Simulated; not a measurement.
Someone proposes this structure and relaxes it. HfH2Cl2, start shape: seesaw, trans H/H.

```xyz
5

Hf    -0.2929    -0.5074     0.0000
H     -0.2929    -0.5074     2.1785
H     -0.2929    -0.5074    -2.1785
Cl     2.6364    -0.5074     0.0000
Cl    -1.7576     2.0295     0.0000
```
Charge 0, spin multiplicity 1.

Method: PBE/def2-TZVP with def2 ECPs, restricted as run.

After 11 energy evaluations the energy has fallen by 127.6 kcal/mol and the intended bonds are there, in a shape that is tetrahedral. The end point (C2v): minimum.

Final distances Hf1–H2 1.846 Å, Hf1–H3 1.846 Å, Hf1–Cl4 2.329 Å, Hf1–Cl5 2.329 Å; angles at Hf1 108, 108, 108, 108, 108, 117°.

Spin–orbit coupling is left out, which matters for heavy atoms. Bonds are judged by distance (1.2 times the sum of covalent radii, 1.32 for bridging hydrogen, 1.5 where pieces are held stiffly; atoms across a flat four-ring of two O, N, S or halogen bridges, and doubly bridged s-block atoms, are not joined).
